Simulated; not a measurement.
Exchange energies: the exact (Fock) value of the Kohn-Sham orbitals and density-functional approximations, as 100 (|E| - |E exact|)/|E exact|, negative where the magnitude is too small. Species: Kr [Kr]; Rn [Rn]. All-electron calculation, non-relativistic Kohn-Sham, exchange-only LDA, spin-polarised, spherical densities, point nucleus. Program: a radial shooting solver on a logarithmic mesh with Libxc functionals. Every spin shell is full or empty, so the densities are truly spherical. Functionals are evaluated on that one density, not self-consistently.

functional             Kr        Rn
exact (hartree)  -93.6237  -387.178
LDA                 -5.50     -3.71
PBE                 -0.39     -0.37
RPBE                -0.14     -0.26
AM05                -5.06     -3.53
B86b                +0.09     -0.04
APBE                +0.45     +0.20
TPSS                -0.08     -0.48
SCAN                +0.27     +0.02
r2SCAN              0.00     -0.22

Of two timed runs behind this, the shorter needed 0.27 s of wall time and the longer 0.39 s, on one thread (processor not recorded).
